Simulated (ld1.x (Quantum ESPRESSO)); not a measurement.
Building the RRKJ potential for Cm (Z = 96) (LDA (PZ), non-relativistic).

| Item | Value |
| --- | --- |
| Element | curium |
| Generator | ld1.x (Quantum ESPRESSO) 7.5 |
| Type | norm-conserving RRKJ (Kleinman–Bylander form) |
| Functional | LDA (PZ) |
| Relativity | non-relativistic |
| Frozen core | [Xe] 4f14 5d10 |
| Valence charge | 18 |
| Reference configuration | 5f7 6s2 6p6 6d1.5 7s1.5 7p0 |
| Partial waves | 6s (bound): rc 2.75 bohr; 6p (bound): rc 2.15 bohr; 5f (bound): rc 1.10 bohr; 6d (bound): rc 2.45 bohr |
| Local potential | the d channel |
| Core correction | Bessel-smoothed model core, default radius (core density twice the valence density) |
| rho0 | 0.01 |

Occupied shells without a wave of their own: 7s. They enter only through the test configuration that unscreens the potential, and ld1.x also counts them in the model core charge.

All-electron outer shells of the reference configuration (LDA (PZ), non-relativistic, ld1.x):

```json
{"shell": "5p", "level (eV)": "-222.25", "outermost node (bohr)": "0.40", "outermost maximum (bohr)": "0.69"}
{"shell": "5d", "level (eV)": "-125.52", "outermost node (bohr)": "0.40", "outermost maximum (bohr)": "0.73"}
{"shell": "6s", "level (eV)": "-38.70", "outermost node (bohr)": "0.83", "outermost maximum (bohr)": "1.43"}
{"shell": "6p", "level (eV)": "-23.47", "outermost node (bohr)": "0.86", "outermost maximum (bohr)": "1.57"}
{"shell": "5f", "level (eV)": "-13.93", "outermost node (bohr)": "0.39", "outermost maximum (bohr)": "0.88"}
{"shell": "7s", "level (eV)": "-3.38", "outermost node (bohr)": "1.89", "outermost maximum (bohr)": "3.90"}
{"shell": "6d", "level (eV)": "-3.19", "outermost node (bohr)": "0.98", "outermost maximum (bohr)": "2.17"}
{"shell": "7p", "level (eV)": "-1.31", "outermost node (bohr)": "2.18", "outermost maximum (bohr)": "5.07"}
```

Q: Does the generator finish with these settings?

A: No. ld1.x (Quantum ESPRESSO) 7.5 stopped with "run_pseudo: Errors in PS-KS equation": the pseudo-atom solver did not find the valence states with the expected number of nodes, which is the usual sign of a ghost state. Before that it printed "Warning: n=2, l=0 expected 1 nodes, found 2".

Run time: the run behind this lasted 0.51 s of wall time on one thread (processor not recorded).
